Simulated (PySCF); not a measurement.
The aim was a calculation of S2 (SMILES S=S), triplet, geometry from GFN2-xTB with PySCF with DF-MP2/cc-pVDZ.

Here is a job for PySCF.
```python
from pyscf import gto, scf, mp

mol = gto.Mole()
mol.atom = '''
    S    -0.00000000   -0.00000000   -0.95002097
    S     0.00000000    0.00000000    0.95002097
'''
mol.basis = 'cc-pvdz'
mol.spin = 2
mol.verbose = 3
mol.build()

mf = scf.UHF(mol)
mf = mf.density_fit(auxbasis='def2-universal-jkfit')
mf.kernel()

pt = mp.MP2(mf, frozen=10)
pt.kernel()
print('E(MP2) = %.10f' % pt.e_corr)
```

The log (banner, timings and long lists left out):

```
converged SCF energy = -795.060555039029  <S^2> = 2.0318049  2S+1 = 3.0211288
E(DFUMP2) = -795.298748654005  E_corr = -0.238193614976515
E(SCS-DFUMP2) = -795.286766015416  E_corr = -0.226210976387431
E(MP2) = -0.2381936150
```

Question: What went wrong, and how is it mended?

Answer: pt.e_corr was printed as the total energy. The run ends without an error and prints the correlation energy, -0.23819 Eh, under the name of the total, which is -795.29875 Eh. Mend: pt.e_tot.
```diff
 pt.kernel()
-print('E(MP2) = %.10f' % pt.e_corr)
+print('E(MP2) = %.10f' % pt.e_tot)
```
